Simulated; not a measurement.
Sg II, configuration [Hg] 5f14 6p5 6d4 7s2 (not the ground configuration). Method: scalar-relativistic Kohn-Sham, LDA (Slater exchange, Perdew-Wang correlation), spin-polarised, spherical densities, finite nucleus; open shells are filled with parallel spins first (spin-orbit coupling, left out, can overturn this in heavy ions); Fermi nuclear charge, rms radius 5.97 fm (estimated from 0.836 A^(1/3) + 0.57 fm); computed with a radial shooting solver on a logarithmic mesh with Libxc functionals.

Normalised radial functions P(r) = r R(r), r in bohr:

r,7s up,6d down
0.0006463,0.0339,0.0000
0.0008829,0.0401,0.0000
0.001206,0.0467,0.0000
0.001648,0.0533,0.0001
0.002251,0.0590,0.0001
0.003076,0.0626,0.0003
0.004235,0.0619,0.0007
0.005786,0.0543,0.0016
0.007905,0.0369,0.0035
0.0108,0.0079,0.0076
0.01475,-0.0309,0.0158
0.02016,-0.0702,0.0314
0.02754,-0.0905,0.0586
0.03762,-0.0668,0.0994
0.05139,0.0104,0.1463
0.07021,0.1023,0.1717
0.09592,0.1154,0.1277
0.131,-0.0104,-0.0148
0.1805,-0.1619,-0.1918
0.2465,-0.0942,-0.2118
0.3368,0.1613,0.0230
0.4601,0.2077,0.3092
0.6286,-0.1184,0.2832
0.8588,-0.3665,-0.1123
1.173,-0.1313,-0.5575
1.603,0.3856,-0.7535
2.19,0.7055,-0.6693
2.991,0.6269,-0.4453
4.087,0.3344,-0.2194
5.583,0.1034,-0.0729
7.627,0.0165,-0.0143

7s up: eigenvalue -15.601 eV, 6 radial nodes at r = 0.0116, 0.0497, 0.129, 0.278, 0.572, 1.28 bohr, <r> = 2.70 bohr, 90 % of the charge inside 3.88 bohr. 6d down (empty): eigenvalue -11.574 eV, 3 radial nodes at r = 0.128, 0.329, 0.798 bohr, <r> = 2.14 bohr, 90 % of the charge inside 3.30 bohr.

Run time: the calculation behind this took 0.45 s on one thread (processor not recorded).
